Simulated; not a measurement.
Values are calculated unless marked as measured or tabulated.
Task: The mean radii <r> (bohr) of the occupied orbitals of an atom or ion are listed with their occupations. Level of theory: scalar-relativistic Kohn-Sham, PBE, spin-polarised, spherical densities, finite nucleus; Fermi nuclear charge, rms radius of each element as measured or else 0.836 A^(1/3) + 0.57 fm (a radial shooting solver on a logarithmic mesh with Libxc functionals).

| orbital | occ. | <r> |
|---|---|---|
| 1s | 2 | 0.01406 |
| 2s | 2 | 0.05717 |

Name the element and its charge. Open shells, if any, are filled with parallel spins first.

Result: Z = 90, thorium, charge +86: Th86+ in [He] 2s2. The 1s radius gives Z: for a bare nucleus <r> = (2 gamma + 1)/(2Z) with gamma = sqrt(1 - (Z/c)^2), 0.01393 bohr for Z = 90, and screening makes it slightly larger (0.01406 here). The occupations add up to 4, and the charge is Z minus that.

Timing: the calculation behind this needed 0.06 s of wall time on one thread (processor not recorded).
